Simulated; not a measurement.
Values are calculated unless marked as measured or tabulated.
Ru III, configuration [Kr] 4d6 (the NIST ground configuration).

Code: a radial shooting solver on a logarithmic mesh with Libxc functionals. Model: scalar-relativistic Kohn-Sham, LDA (Slater exchange, Perdew-Zunger correlation), spin-polarised, spherical densities, point nucleus; open shells are filled with parallel spins first (spin-orbit coupling, left out, can overturn this in heavy ions).

Energy parts (Ry):
| part | energy |
|---|---|
| total | -9050.82301 |
| kinetic | 9356.99322 |
| electron-nucleus | -21781.20001 |
| Hartree | 3630.12132 |
| exchange-correlation | -256.73754 |

Orbitals (lengths in bohr, moments of r in powers of bohr):
orbital,occ.,eigenvalue (Ry),<r^4>
1s up,1,-1611.730,5.929e-06
1s down,1,-1611.730,5.929e-06
2s up,1,-233.0812,0.001080
2s down,1,-233.0396,0.001080
2p up,3,-209.0508,0.0007723
2p down,3,-209.0181,0.0007721
3s up,1,-42.23602,0.05360
3s down,1,-42.20662,0.05350
3p up,3,-34.34214,0.05825
3p down,3,-34.31014,0.05808
3d up,5,-21.60191,0.05994
3d down,5,-21.55910,0.05962
4s up,1,-7.16984,2.067
4s down,1,-6.98717,2.053
4p up,3,-4.96527,3.267
4p down,3,-4.77473,3.270
4d up,5,-1.86429,13.95
4d down,1,-1.67867,15.77

The highest occupied level is 4d down at -22.840 eV. Spin moment in Bohr magnetons: 4. For comparison, the ionisation energy in NIST's Atomic Spectra Database is 28.470 eV (semi-empirical). In exact Kohn-Sham theory the highest level is minus the ionisation energy, but local and semilocal functionals leave it too shallow, through self-interaction and a potential that decays too fast; potentials with the right tail come closer. The density falls to 0.001 e/bohr^3 at r = 3.47 bohr.

Run on one thread of a shared host, so times are rough (AMD EPYC 7R43 64-Core Processor): 0.18 s of CPU time, 0.18 s wall, 15 iterations on 2486 mesh points.
